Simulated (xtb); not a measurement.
Cl$_{3}$Lu, singlet, at a GFN2-xTB geometry (strongly pyramidal here, whereas the free molecule is planar or nearly so; the dipole moment comes from this shape).

The xtb input:
```
$ xtb mol.xyz --gfn 2 --alpb acetone --json

# file mol.xyz
4

Lu     0.11745897     0.35785999     0.22337050
Cl     1.81101761    -0.79670120    -0.87104379
Cl    -0.88627084    -1.35131577     1.43586369
Cl    -1.41531070     0.65342525    -1.49772024
```

Problem. Predict the dipole moment from xtb 6.7.1 with GFN2-xTB with ALPB(acetone).

Solution. 4.44 D

Problem. Predict the HOMO-LUMO gap from GFN2-xTB with ALPB(acetone).

Solution. 2.84 eV

Problem. Estimate the total energy that GFN2-xTB with ALPB(acetone) returns for this input.

Solution. -14.821749 Ha

Problem. What partial charges in atom order does GFN2-xTB with ALPB(acetone) give?

Solution. Lu1 0.80, Cl2 -0.27, Cl3 -0.27, Cl4 -0.27
